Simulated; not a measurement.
## Abstraction of H: C2H8Si2 + Sn(SH)3 → C2H7Si2 + SnH(SH)3

Species: C2H8Si2 `[SiH3]/C=C/[SiH3]`, singlet; Sn(SH)3, doublet; C2H7Si2 `[SiH2]/C=C/[SiH3]`, doublet; SnH(SH)3, singlet. A radical takes H: the energy is the difference in strength between the Si–H bond broken and the Sn–H bond made.

Shapes, held fixed at every level: PBE0-D4/def2-TZVP. Flexible molecules stand in one conformer, not always the lowest. Programs: an electronic-structure code. Electronic energies: no zero-point or thermal term.

Q: Estimate ΔE of this reaction.

A: B2PLYP/def2-TZVPP gives ΔE = +97.9 kJ/mol; the levels span +72.8 to +101.5. The median of the levels is +91.2. No measured value is set beside it here. Spin contamination: C2H7Si2 (⟨S²⟩ up to 0.91). Open shells run unrestricted. For atoms past krypton def2 sets carry core potentials with scalar relativity. Outer-core shells of Sn are correlated, in sets that cover them unevenly. Core time is wall time times threads, on shared x86 and Arm servers, and rough.

| level | kind | ΔE (kJ/mol) | core time (sum over the molecules) |
| --- | --- | --- | --- |
| HF/def2-TZVPP | Hartree–Fock | +72.8 | – |
| PBE-D4/def2-TZVPP | GGA | +95.0 | 48 s |
| r2SCAN-D4/def2-TZVPP | meta-GGA | +88.3 | 95 s |
| B3LYP-D4/def2-TZVPP | global hybrid | +101.5 | 92 s |
| PBE0-D4/def2-TZVPP | global hybrid | +86.2 | 73 s |
| wB97M-V/def2-TZVPP | range-separated hybrid | +94.1 | 3.5 min |
| wB97X-V/def2-TZVPP | range-separated hybrid | +86.6 | 2.7 min |
| B2PLYP/def2-TZVPP | double hybrid | +97.9 | 99 s |

Time and hardware: 35 timed runs behind this (inputs of 7 to 12 atoms) took 2.8 s to 18 min of wall time each (median 9.5 s), on 2 to 4 threads of various AMD EPYC and Arm Neoverse processors, plus one NVIDIA H100 GPU for 3 of the runs. The hosts and some GPUs were shared, so the times are rough. The program was a development build.
